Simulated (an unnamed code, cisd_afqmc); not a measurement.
System: SiHCl₃, charge 0, singlet. SiHCl3 (trichlorosilane, SMILES [SiH](Cl)(Cl)Cl).
B3LYP-D3(BJ)/def2-TZVP minimum from the unnamed code:
```xyz
5

Si     0.0266    -0.0211     0.5007
Cl    -1.2678    -1.4491    -0.1705
Cl    -0.6385     1.8233    -0.0658
Cl     1.8782    -0.3519    -0.2914
H      0.1042    -0.0828     1.9607
```
Charge 0, spin multiplicity 1.

Atomisation energy term by term, kcal/mol (programs: unnamed code, cisd_afqmc). UHF or UKS for unpaired electrons; spin-orbit terms are left out. Correlated methods leave the cores frozen. Rows without X2C or -DK are non-relativistic. AFQMC/CISD: phaseless, guided by CISD from CCSD amplitudes; bars are statistical, one sigma. Outlying blocks are dropped, and bars are widened where a walk drifts. Over all cases where full CI ran beside it in this data, AFQMC minus full CI had a median of +0.1 mEh and passed +0.4 mEh in a tenth of the cases. CBS(X,Y): correlation extrapolated as X^-3, Hartree-Fock from the larger set (Q,5: extrapolated as (X+1)exp(-9√X)). A bracket is a step between two methods taken in the basis named. 'core' is core correlation in cc-pwCVTZ (1s frozen past Ne), 'X2C' scalar relativity in cc-pVTZ-DK, both at CCSD(T). Where a partner has so few electrons that a lower coupled-cluster level is exact, that level stands in.

| term | basis | kcal/mol |
|---|---|---|
| Hartree-Fock | CBS(cc-pV(Q+d)Z,cc-pV(5+d)Z) | 280.35 |
| CCSD correlation | CBS(cc-pV(Q+d)Z,cc-pV(5+d)Z) | 86.08 |
| (T) | CBS(cc-pV(Q+d)Z,cc-pV(5+d)Z) | 9.00 |
| CCSDT(Q) - CCSD(T) | cc-pV(D+d)Z | 0.29 |
| core correlation | cc-pwCVTZ | 0.22 |
| scalar relativity | X2C, cc-pVTZ-DK | -1.37 |
| minus zero-point energy | B3LYP-D3(BJ)/def2-TZVP, harmonic | -8.83 |
| sum: D0 |  | 365.7 |

The step beyond CCSD(T) by other levels: AFQMC/CISD in cc-pV(T+d)Z 0.95 ± 0.37; AFQMC/CISD in cc-pV(Q+d)Z 0.98 ± 0.28 kcal/mol.
